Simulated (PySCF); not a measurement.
# Spinor energies of Ac⁸⁸⁺ (actinium, charge +88)

Start: 1s1; 1s1/2 filled at m_j = +1/2. Calculated with PySCF 2.14 in an even-tempered Gaussian basis (14 s from 360 bohr⁻², ratio 2.4; 12 p from 470 bohr⁻², ratio 2.4; 3 d from 1400 bohr⁻², ratio 2.6; 3 f from 2100 bohr⁻², ratio 2.6): generalised Hartree-Fock with the X2C-1e Hamiltonian and a Gaussian nucleus; one run each with spin-orbit coupling (SO) switched off, then screened by Boettger's factors, then bare.

```csv
spinor shell,electrons,"ε, spin-free (eV)","ε, screened SO (eV)","ε, bare SO (eV)",weight of nominal j (screened SO),"rms radius, screened SO (bohr)"
1s1/2,1,-122299.6,-122299.6,-122299.6,1.000,0.0159
```

```
   quantity    spin-free  screened SO      bare SO
E (hartree)  -4494.42587  -4494.42587  -4494.42587
        M_J          1/2          1/2          1/2
       ⟨J²⟩        0.750        0.750        0.750
       ⟨L²⟩        0.000        0.000        0.000
       ⟨S²⟩        0.750        0.750        0.750
```

Breit and QED terms are absent; they matter most for the inner s and p1/2 levels.

Densities and radii are taken from the X2C orbitals without a picture-change correction, which distorts them close to the nucleus.

Without spin-orbit coupling the j labels of p, d and f shells carry no meaning; the spin-free column gives the mean over the occupied spinors of each nl shell.
